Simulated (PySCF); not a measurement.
Method used: delta-SCF UKS SCAN, pcX-2 on the ionised atom, pcseg-1 elsewhere, spin-free X2C (PySCF). Geometries: PBE0-D3(BJ)/def2-SVP; isolated species, one conformer each. Values against the vacuum level.

Task: Order these sites by rising C 1s binding energy.
A. Carbon in `C[Si]([SiH3])([SiH3])[SiH3]`
B. C1 in `[CH3:1][CH2:2][CH2:3][C@@H:4]([CH3:5])[F:6]`
C. C6 in `[CH3:1][CH2:2][N:3]([CH3:4])[CH2:5][CH2:6][NH2:7]`

Result: A (290.18 eV), B (290.59 eV), C (291.10 eV).

The highest is bonded to N, C and 2 H, the lowest to 3 H and Si; the range is 0.92 eV.


Method: delta-SCF UKS SCAN, pcX-2 on the ionised atom, pcseg-1 elsewhere, spin-free X2C (PySCF). Geometries: GFN2-xTB; isolated species, one conformer each. Values against the vacuum level.

**Question.** Order these sites by rising C 1s binding energy.
A. C3 in `[CH2:1]=[CH:2][CH2:3][PH-:4]`
B. C2 in `[CH:1]#[C:2][SiH2:3][CH2:4][C:5]#[N:6]`
C. C3 in `[CH:1]#[C:2][CH:3]1[CH2:4][SiH2:5][CH2:6]1`
D. Carbon in `ClC(Cl)Cl`

**Answer.** A (285.28 eV), B (290.68 eV), C (291.27 eV), D (295.62 eV).

The highest is bonded to 3 Cl and H, the lowest to C, 2 H and P in a species of charge -1; the range is 10.34 eV.

The basis sets have no added diffuse functions, a weakness for anions.

Timing: 7 timed runs behind this (inputs of 5 to 21 atoms) took 7.6 s to 2.5 min of wall time each (median 2 min), on one thread of Arm Neoverse N1 or Intel Xeon at 2.5 GHz (where recorded). Some hosts were shared, so the times are rough.
